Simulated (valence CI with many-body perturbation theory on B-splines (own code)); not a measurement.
## Hs XXXVI: E2, M1 decay

Computed by configuration interaction combined with many-body perturbation theory (CI+MBPT): five valence electrons over a frozen Dirac-Fock core [Xe] 4f14, a basis of 7 s, 7 p, 8 d, 6 f, 4 g, 1 h functions for each j, with the one-electron correlation potential Σ1 (screened to all orders), the two-electron term Σ2, the three-electron term Σ3, Breit, model QED; selected single and double excitations, second order for the rest, scaled by the run's own slope (own B-spline code, finite nucleus).

The last digits are not significant, and no measured levels were compared; by estimate large intervals hold to a few tenths of a per cent, small ones and those within an open d or f shell to about a per cent. Excitations out of the core, of the other parity, are not computed and may begin above about 120 eV (a cautious bound); beyond it only levels of the ground parity were kept, without lifetimes.

Lines 1 to 50 of 120 in falling wavelength, among levels below 965630 cm⁻¹, chosen from the decays that carry over 1 % of a level's rate. Wavelengths and rates use the calculated energies. Electric multipoles are in the length gauge, E1 and E2 with the static RPA response of the core. S is in atomic units (e²a₀⁴ for E2 and M2, e²a₀⁶ for E3), for M1 in squared Bohr magnetons. Weak lines are less certain than strong ones. Lines between different terms over intervals too small for the method are left out, as are lines whose strength nearly cancels.

Levels are named by their leading jj configuration (3d3/2^4 stands for four electrons in 3d with j = 3/2), which in mixed levels can hold well under half, so a name can repeat and another be missing. Letters in brackets count levels of one name in rising energy.

```csv
λ vac (Å),Upper,Lower,Type,A (s⁻¹),S (a.u.)
13880,(5d3/2^3 5d5/2^2) J=11/2,(5d3/2^3 5d5/2^2) J=7/2 [a],E2,5.01e-07,2.77e-03
9423,(5d3/2^3 5d5/2^2) J=9/2,(5d3/2^3 5d5/2^2) J=11/2,M1,8.52e+00,2.64e+00
5613,(5d3/2^3 5d5/2^2) J=9/2,(5d3/2^3 5d5/2^2) J=7/2 [a],M1,4.76e+01,3.12e+00
4487,(5d3/2^3 5d5/2^2) J=5/2 [b],(5d3/2^3 5d5/2^2) J=3/2 [a],M1,6.90e+01,1.39e+00
3153,(5d3/2^3 5d5/2^2) J=1/2,(5d3/2^3 5d5/2^2) J=3/2 [a],M1,5.76e+02,1.34e+00
2774,(5d3/2^3 5d5/2^2) J=7/2 [b],(5d3/2^3 5d5/2^2) J=7/2 [a],M1,7.77e+01,4.92e-01
1848,(5d3/2^3 5d5/2^2) J=5/2 [b],(5d3/2^3 5d5/2^2) J=5/2 [a],M1,9.35e+02,1.31e+00
1445,(5d3/2^2 5d5/2^3) J=3/2 [c],(5d3/2^2 5d5/2^3) J=5/2 [c],M1,1.28e+03,5.71e-01
1329,(5d3/2^3 5d5/2^2) J=3/2 [b],(5d3/2^3 5d5/2^2) J=3/2 [a],M1,6.69e+02,2.33e-01
960.8,(5d3/2^2 5d5/2^3) J=5/2 [d],(5d3/2^2 5d5/2^3) J=5/2 [b],M1,2.07e+03,4.09e-01
933.8,(5d3/2^3 5d5/2^2) J=3/2 [b],(5d3/2^3 5d5/2^2) J=5/2 [a],M1,4.91e+02,5.93e-02
784.7,(5d3/2^2 5d5/2^3) J=5/2 [d],(5d3/2^2 5d5/2^3) J=7/2 [a],M1,1.91e+03,2.05e-01
574.8,(5d3/2^2 5d5/2^3) J=1/2 [a],(5d3/2^3 5d5/2^2) J=3/2 [b],M1,2.94e+04,4.14e-01
555.1,(5d3/2^2 5d5/2^3) J=3/2 [a],(5d3/2^3 5d5/2^2) J=3/2 [b],M1,1.49e+04,3.77e-01
550.2,(5d3/2^2 5d5/2^3) J=5/2 [b],(5d3/2^3 5d5/2^2) J=3/2 [b],M1,1.55e+04,5.75e-01
510.9,(5d3/2 5d5/2^4) J=11/2,(5d3/2^2 5d5/2^3) J=9/2 [c],M1,5.82e+03,3.45e-01
489.0,(5d3/2^2 5d5/2^3) J=5/2 [c],(5d3/2^3 5d5/2^2) J=3/2 [b],M1,8.43e+04,2.19e+00
478.3,(5d3/2^2 5d5/2^3) J=9/2 [a],(5d3/2^3 5d5/2^2) J=7/2 [b],M1,3.31e+04,1.34e+00
473.2,(5d3/2^2 5d5/2^3) J=7/2 [a],(5d3/2^3 5d5/2^2) J=5/2 [b],M1,5.74e+04,1.80e+00
472.9,(5d3/2^2 5d5/2^3) J=5/2 [a],(5d3/2^3 5d5/2^2) J=3/2 [a],M1,1.65e+04,3.88e-01
464.5,(5d3/2^2 5d5/2^3) J=5/2 [a],(5d3/2^3 5d5/2^2) J=7/2 [a],M1,3.79e+04,8.45e-01
461.8,(5d3/2 5d5/2^4) J=3/2 [a],(5d3/2^2 5d5/2^3) J=1/2 [b],M1,1.61e+04,2.35e-01
459.7,(5d3/2^2 5d5/2^3) J=1/2 [a],(5d3/2^3 5d5/2^2) J=1/2,M1,1.15e+05,8.30e-01
458.5,(5d3/2^3 5d5/2^2) J=5/2 [a],(5d3/2^4 5d5/2) J=5/2,M1,3.18e+05,6.82e+00
455.3,(5d3/2^2 5d5/2^3) J=1/2 [b],(5d3/2^3 5d5/2^2) J=3/2 [b],M1,1.13e+04,7.90e-02
455.3,(5d3/2^2 5d5/2^3) J=7/2 [a],(5d3/2^3 5d5/2^2) J=9/2,M1,7.97e+04,2.23e+00
447.1,(5d3/2^2 5d5/2^3) J=3/2 [a],(5d3/2^3 5d5/2^2) J=1/2,M1,3.02e+04,4.00e-01
445.7,(5d3/2^2 5d5/2^3) J=11/2,(5d3/2^3 5d5/2^2) J=9/2,M1,3.52e+04,1.39e+00
444.9,(5d3/2^2 5d5/2^3) J=5/2 [b],(5d3/2^3 5d5/2^2) J=7/2 [b],M1,3.67e+04,7.19e-01
441.5,(5d3/2 5d5/2^4) J=7/2 [a],(5d3/2^2 5d5/2^3) J=5/2 [c],M1,6.09e+04,1.55e+00
439.9,(5d3/2^2 5d5/2^3) J=9/2 [a],(5d3/2^3 5d5/2^2) J=9/2,M1,3.13e+03,9.89e-02
439.3,(5d3/2 5d5/2^4) J=5/2 [a],(5d3/2^2 5d5/2^3) J=3/2 [a],M1,7.00e+04,1.32e+00
437.2,(5d3/2 5d5/2^4) J=9/2,(5d3/2^2 5d5/2^3) J=7/2 [c],M1,4.68e+04,1.45e+00
431.7,(5d3/2 5d5/2^4) J=3/2 [a],(5d3/2^2 5d5/2^3) J=5/2 [c],M1,6.42e+04,7.65e-01
429.0,(5d3/2^2 5d5/2^3) J=3/2 [a],(5d3/2^3 5d5/2^2) J=5/2 [b],M1,1.02e+05,1.19e+00
428.7,(5d3/2 5d5/2^4) J=7/2 [a],(5d3/2^2 5d5/2^3) J=9/2 [b],M1,5.35e+04,1.25e+00
426.1,(5d3/2^2 5d5/2^3) J=5/2 [b],(5d3/2^3 5d5/2^2) J=5/2 [b],M1,1.19e+05,2.04e+00
425.6,(5d3/2^2 5d5/2^3) J=11/2,(5d3/2^3 5d5/2^2) J=11/2,M1,2.05e+05,7.03e+00
421.1,(5d3/2^2 5d5/2^3) J=7/2 [a],(5d3/2^3 5d5/2^2) J=7/2 [a],M1,1.30e+05,2.87e+00
420.3,(5d3/2^2 5d5/2^3) J=9/2 [a],(5d3/2^3 5d5/2^2) J=11/2,M1,7.91e+04,2.18e+00
418.8,(5d3/2 5d5/2^4) J=5/2 [b],(5d3/2^2 5d5/2^3) J=7/2 [c],M1,3.30e+04,5.38e-01
415.4,(5d3/2 5d5/2^4) J=11/2,(5d3/2^2 5d5/2^3) J=9/2 [b],M1,4.71e+04,1.50e+00
415.4,(5d3/2^2 5d5/2^3) J=9/2 [b],(5d3/2^3 5d5/2^2) J=7/2 [b],M1,3.46e+04,9.21e-01
411.0,(5d3/2^2 5d5/2^3) J=5/2 [a],(5d3/2^3 5d5/2^2) J=5/2 [a],M1,5.63e+05,8.69e+00
408.4,(5d3/2^2 5d5/2^3) J=7/2 [b],(5d3/2^3 5d5/2^2) J=7/2 [b],M1,4.03e+04,8.15e-01
408.0,(5d3/2^2 5d5/2^3) J=9/2 [a],(5d3/2^3 5d5/2^2) J=7/2 [a],M1,1.24e+05,3.12e+00
406.3,(5d3/2^3 5d5/2^2) J=7/2 [a],(5d3/2^4 5d5/2) J=5/2,M1,1.47e+05,2.93e+00
404.0,(5d3/2^2 5d5/2^3) J=5/2 [c],(5d3/2^3 5d5/2^2) J=7/2 [b],M1,1.18e+05,1.72e+00
402.3,(5d3/2^2 5d5/2^3) J=3/2 [b],(5d3/2^3 5d5/2^2) J=1/2,M1,2.06e+04,1.99e-01
401.2,(5d3/2^2 5d5/2^3) J=1/2 [a],(5d3/2^3 5d5/2^2) J=3/2 [a],M1,3.03e+05,1.45e+00
```

Run time: the calculation behind this took 12 min on one thread of Intel Xeon at 2.3 GHz. The host was shared with other jobs, which can slow a run.
